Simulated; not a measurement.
Reactions of AlClH4OSSi (`[SiH3][O][Al]([SH])[Cl]`).

Isolated molecules relaxed with PBE0-D4/def2-TZVP; ΔE leaves out vibrations. CCSD(T)/CBS is the MP2 limit (def2-TZVPP, def2-QZVPP) plus CCSD(T) − MP2 in def2-TZVPP, frozen cores. This one scheme is used for every species. DFT in def2-TZVPP. For Br, Ga outer-core shells are correlated without core-valence functions, which leaves a few kJ/mol of doubt a bond. Scalar relativity is left out up to krypton. One conformer a species, not always the lowest.

| reaction | CCSD(T)/CBS(def2) (kJ/mol) |
| --- | --- |
| `[SiH3][O][Al]([SH])[Cl]` + `F[Si](F)(S)S` → `[SiH3][O][Al]([SH])[SH]` + `F[Si](F)(S)Cl` | 14 |
| `[SiH3][O][Al]([SH])[Cl]` + `NB(O)Cl` → `[OH][Al]([SH])[Cl]` + `NB(Cl)O[SiH3]` | ? |
| `[SiH3][O][Al]([SH])[Cl]` + `S[SiH2]S` → `[SiH3]S[SiH2]S` + `[OH][Al]([SH])[Cl]` | ? |
| `[SiH3][O][Al]([SH])[Cl]` + `F[SiH2]O[SiH3]` → `[F][Al]([SH])[Cl]` + `[SiH3]O[SiH2]O[SiH3]` | ? |
| `[SiH3][O][Al]([SH])[Cl]` + `CB(S)S` → `[SH][Al]([SH])[Cl]` + `CB(S)O[SiH3]` | -1 |
| `[SiH3][O][Al]([SH])[Cl]` + HCl → `[SiH3][O][Al]([Cl])[Cl]` + H₂S | -44 |
| `[SiH3][O][Al]([SH])[Cl]` + `[GaH3]` → `[SiH3][O][Al]([Cl])[GaH2]` + H₂S | 76 |
| `[SiH3][O][Al]([SH])[Cl]` + `N=CF` → `F/C=N/[SiH3]` + `[OH][Al]([SH])[Cl]` | 61 |
| `[SiH3][O][Al]([SH])[Cl]` + HBr → `[SH][Al]([Cl])[Br]` + silanol | -1 |
| `[SiH3][O][Al]([SH])[Cl]` + CH₄ → `[CH3][Al]([Cl])[O][SiH3]` + H₂S | 110 |

(1) Fill in the missing values. (Estimate.)

Largest T1 diagnostic: 0.014, for `F/C=N/[SiH3]`.

## Answers

(1) The calculation gave: `[SiH3][O][Al]([SH])[Cl]` + `NB(O)Cl` → `[OH][Al]([SH])[Cl]` + `NB(Cl)O[SiH3]`: +25.9 kJ/mol; `[SiH3][O][Al]([SH])[Cl]` + `S[SiH2]S` → `[SiH3]S[SiH2]S` + `[OH][Al]([SH])[Cl]`: +43.1 kJ/mol; `[SiH3][O][Al]([SH])[Cl]` + `F[SiH2]O[SiH3]` → `[F][Al]([SH])[Cl]` + `[SiH3]O[SiH2]O[SiH3]`: +3.0 kJ/mol.

Wall-clock times of runs on species here (2 to 13 atoms): PBE0-D4/def2-TZVPP single point (27 runs), 0.2 to 8.6 s each on 2 to 4 threads; PBE0-D4/def2-TZVP vibrational analysis (25 runs), 1.5 s to 4.2 min each on 2 to 4 threads, plus one NVIDIA H100 GPU for one of the runs. They ran on various AMD EPYC, Arm Neoverse and Intel Xeon processors (where recorded). Some hosts and some GPUs were shared, so the times are rough. The program was a development build.
